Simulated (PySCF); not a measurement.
Species: C7H6N2.
InChI=1S/C7H6N2/c1-2-4-9-6-8-5-7(9)3-1/h1-6H

All values: PBE0/pcSseg-1 (PySCF, non-relativistic), on one gas-phase PBE0-D3(BJ)/def2-SVP geometry that isn't relaxed in the solvent. The solvent is an IEF-PCM continuum (Bondi radii, 1.10 Å for H, scaled by 1.2). The model holds no explicit solvent molecules, cavitation or dispersion.

```
run  E − E(gas) (kJ/mol)  HOMO (eV)  HOMO–LUMO gap (eV)  dipole (D)
gas                 0.00      -5.87                4.69        3.46
  P               -26.97      -5.87                4.77        4.58
  Q               -23.25      -5.86                4.76        4.43
  R               -31.62      -5.88                4.79        4.78
```

Problem. The runs were made in acetone, chloroform and tetrahydrofuran. Which run belongs to which solvent?

Solution. P = tetrahydrofuran, Q = chloroform, R = acetone. The dielectric constants are 4.711 (chloroform), 7.426 (tetrahydrofuran), 20.49 (acetone), and the energy falls further as ε rises. In this model the ground state sees the solvent through ε alone.

Problem. How constant is the ratio of the lowering to (ε − 1)/(2ε + 1)?

Solution. 
```
        solvent  (ε − 1)/(2ε + 1)  E − E(gas) (kJ/mol)  ratio (kJ/mol)  polarisation term (kJ/mol)
     chloroform             0.356               -23.25           -65.3                      -26.56
tetrahydrofuran             0.405               -26.97           -66.5                      -31.44
        acetone             0.464               -31.62           -68.1                      -37.79
```

The ratio changes by +4.3 % in size from chloroform to acetone. The polarisation term is half the interaction of the solute with the induced surface charges.

Cost: about 40 s of CPU time on one thread; the machine was shared, so the figure is rough. This is the whole shielding run at PBE0/pcSseg-1 in acetone, SCF included.
